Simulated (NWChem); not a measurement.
|  | SMILES | formula | geometry optimised at |
|---|---|---|---|
| A | [F][Hf]([F])([F])[F] | HfF4 | PBE0/def2-SVP |
| B | O(CC)BO | C2H7BO2 | B3LYP/6-31G* (spherical d) |
| C | O(BOC)C | C2H7BO2 | B3LYP/6-31G* (spherical d) |
| D | C(B(C)O)O | C2H7BO2 | B3LYP/6-31G* (spherical d) |

Question: Rank by dipole moment, lowest first, as NWChem gives it at CAM-B3LYP/def2-SVP; def2 core potentials past Kr. Flexible species stand in one conformer each, which need not be the lowest.

Answer: A (0.00 D), B (1.34 D), C (1.64 D), D (3.65 D)
